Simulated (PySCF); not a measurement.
Spectrum to structure. The calculation used PySCF 2.14.0, density-fitted response routines, TDDFT PBE0/def2-SVPD, vertical, gas phase, core orbitals frozen in the response. Geometries: GFN2-xTB, one conformer each.

| state | E (eV) | f | main configurations (H = HOMO, L = LUMO) |
| --- | --- | --- | --- |
| S1 | 4.19 | 0.0002 | H→L (97%) |
| S2 | 6.12 | 0.0076 | H-1→L (99%) |
| S3 | 6.51 | 0.0092 | H-2→L (96%) |
| S4 | 7.83 | 0.024 | H→L+1 (76%), H→L+2 (19%) |
| S5 | 7.89 | 0.030 | H-3→L (86%) |
| S6 | 8.03 | 0.0019 | H→L+2 (75%), H→L+1 (20%) |
| S7 | 8.26 | 0.0041 | H-4→L (59%), H-5→L (30%) |
| S8 | 8.38 | 0.033 | H→L+3 (94%) |

Question: Which candidate is it?
A. `N#CC1=NC=CC(O)=C1`
B. `[C@H](F)([C@@H]1O[C@H]1F)C=O`
C. `CC(F)(F)OC=C=O`
D. `Cc1cc(O)ccn1`
E. `C=Cc1cnccc1O`

Answer: B. Its S1 lies at 4.19 eV; the nearest of the others has S1 at 4.63 eV. S1 is HOMO→LUMO (97%). S1 has the pattern of n→π* at C=O. At the same level the other candidates give, for their lowest levels:
- `C=Cc1cnccc1O`: 4.63 eV (f 0.002); 4.92 eV (f 0.121); 5.23 eV (f 0.022); 5.29 eV (f 0.176); 5.95 eV (f 0.115); T1 3.42 eV; HOMO -7.03, LUMO -1.32 eV
- `CC(F)(F)OC=C=O`: 2.79 eV (f 0.000); 6.25 eV (f 0.009); 6.99 eV (f 0.000); 7.39 eV (f 0.010); 7.40 eV (f 0.042); T1 2.31 eV; HOMO -6.85, LUMO -1.93 eV
- `N#Cc1cc(O)ccn1`: 4.66 eV (f 0.000); 5.19 eV (f 0.012); 5.40 eV (f 0.003); 5.67 eV (f 0.186); 6.39 eV (f 0.000); T1 3.82 eV; HOMO -8.12, LUMO -1.96 eV
- `Cc1cc(O)ccn1`: 5.09 eV (f 0.000); 5.38 eV (f 0.003); 5.52 eV (f 0.000); 6.14 eV (f 0.002); 6.48 eV (f 0.000); T1 4.22 eV; HOMO -7.29, LUMO -0.49 eV

Conformer computed: `[O:1]=[CH:2][C@@H:3]([F:4])[C@@H:5]1[O:6][C@H:7]1[F:8]`: O1–C2–C3–F4 -175°, C2–C3–C5–O6 125°.
Triplets come from the Tamm–Dancoff approximation.

Time and hardware: 5 timed runs behind this (TDDFT PBE0/def2-SVPD; inputs of 12 to 16 atoms) took 36 to 69 s of wall time each (median 50 s), on one thread of Arm Neoverse N1 or Arm Neoverse V1. The hosts were shared, so the times are rough.
